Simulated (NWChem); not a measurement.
|  | SMILES | formula | geometry optimised at |
|---|---|---|---|
| A | [O](C)[SnH] | CH4OSn, singlet | PBE0/def2-SVP |
| B | CO[SiH2]C=O | C2H6O2Si | PBE-D3(BJ)/def2-SVP |
| C | C=C(Cl)I | C2H2ClI | PBE0/def2-SVP |
| D | C#CB(Cl)C#C | C4H2BCl | PBE-D3(BJ)/def2-SVP |

Question: Rank by dipole moment, lowest first, as NWChem gives it at r2SCAN/def2-SVP; def2 core potentials past Kr. Flexible species stand in one conformer each, which need not be the lowest.

Answer: A (0.78 D), C (1.12 D), B (1.45 D), D (1.70 D)
